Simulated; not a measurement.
All-electron atom: Fm63+ in [Kr] 4d1 (the NIST ground configuration).

All-electron calculation, scalar-relativistic Kohn-Sham, exchange-only LDA, spin-polarised, spherical densities, point nucleus; open shells are filled with parallel spins first (spin-orbit coupling, left out, can overturn this in heavy ions). Program: a radial shooting solver on a logarithmic mesh with Libxc functionals.

Energy parts (hartree):
| part | energy |
|---|---|
| total | -31373.1540 |
| kinetic | 39278.9928 |
| electron-nucleus | -75556.4491 |
| Hartree | 5275.5270 |
| exchange | -371.2247 |

Orbitals (lengths in bohr, moments of r in powers of bohr; <r^-3> diverges for s and p1/2):
\begin{tabular}{lrrrrr}
orbital & occ. & eigenvalue (hartree) & <r^-3> & <r^2> & <r^4> \\ \hline
1s up & 1 & -5391.456 & - & 0.0002041 & 1.230e-07 \\
1s down & 1 & -5391.453 & - & 0.0002041 & 1.230e-07 \\
2s up & 1 & -1154.535 & - & 0.003010 & 0.00001605 \\
2s down & 1 & -1154.470 & - & 0.003010 & 0.00001605 \\
2p up & 3 & -953.5280 & 68510 & 0.002837 & 0.00001613 \\
2p down & 3 & -953.4691 & 68520 & 0.002837 & 0.00001613 \\
3s up & 1 & -397.2668 & - & 0.01890 & 0.0005356 \\
3s down & 1 & -397.2193 & - & 0.01889 & 0.0005353 \\
3p up & 3 & -341.9775 & 17810 & 0.02083 & 0.0006711 \\
3p down & 3 & -341.9252 & 17820 & 0.02083 & 0.0006706 \\
3d up & 5 & -302.0921 & 1827 & 0.01726 & 0.0005070 \\
3d down & 5 & -302.0277 & 1827 & 0.01726 & 0.0005066 \\
4s up & 1 & -188.9557 & - & 0.07417 & 0.007642 \\
4s down & 1 & -188.7782 & - & 0.07417 & 0.007644 \\
4p up & 3 & -168.6187 & 6249 & 0.08389 & 0.009876 \\
4p down & 3 & -168.4429 & 6248 & 0.08390 & 0.009881 \\
4d up & 1 & -152.7526 & 637.9 & 0.08306 & 0.01001 \\
4d down & 0 & -152.5763 & 637.9 & 0.08307 & 0.01002 \\
\end{tabular}

The highest occupied level is 4d up at -4156.6 eV. Summed over all electrons, <r^2> = 1.094 bohr^2, which gives a Langevin (diamagnetic) susceptibility term of -0.866 x 10^-6 cm^3/mol. Spin moment in Bohr magnetons: 1.

The calculation behind this took 0.21 s on one thread (processor not recorded).
